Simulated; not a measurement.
`[CH3][Sn]([F])([F])[C]#N` + `CCC(C)O` → `CCCC(C)O` + `N#[C][SnH]([F])[F]`  (formal exchange of groups at a C–Sn bond)

Program: an electronic-structure code. Geometries: PBE0-D4/def2-TZVP. ΔE: electronic, gas phase. CCSD(T)/CBS is the MP2 limit (def2-TZVPP, def2-QZVPP) plus CCSD(T) − MP2 in def2-TZVPP, frozen cores. DFT in def2-TZVPP. B3LYP here is the variant with VWN-RPA as its local correlation; programs differ in this. HSE06 is defined as in plane-wave codes. def2 core potentials past Kr. For Sn outer-core shells are correlated without core-valence functions, which leaves a few kJ/mol of doubt a bond. Each species was taken in one conformer, which may not be the lowest.

| level | ΔE (kcal/mol) | difference from CCSD(T)/CBS |
| --- | --- | --- |
| PBE-D4 | 12.5 | -0.8 |
| r2SCAN-D4 | 12.7 | -0.6 |
| PBE0-D4 | 12.1 | -1.2 |
| B3LYP-D4 | 12.6 | -0.7 |
| revPBE | 13.3 | 0.0 |
| r2SCAN | 12.8 | -0.5 |
| HSE06 | 12.3 | -1.0 |
| CCSD/def2-SVP | 9.0 | -4.3 |
| CCSD(T)/def2-SVP | 9.0 | -4.3 |
| HF/def2-TZVPP | 11.2 | -2.1 |
| CCSD(T)/CBS | 13.3 | 0 |

Largest T1 diagnostic among the species: 0.015.

From BLYP to BHLYP (50 % exact exchange), in def2-TZVPP and without D4, ΔE moves by −1.4 kcal/mol. At CCSD(T), def2-SVP lies −4.3 kcal/mol from the extrapolated value and def2-TZVPP −0.9 kcal/mol.

CCSD(T)/CBS has its own doubt, a few kJ/mol and more with outer-core shells, so smaller differences from it don't rank the levels.

Wall-clock times of runs on species here: PBE0-D4/def2-TZVP vibrational analysis (3 runs), 62 s to 2.1 min each. They ran on 2 to 4 threads of AMD EPYC 7R13 or Intel Xeon 6975P-C (where recorded), plus one NVIDIA H100 GPU for one of the runs. Some shared hosts and GPUs; development build.
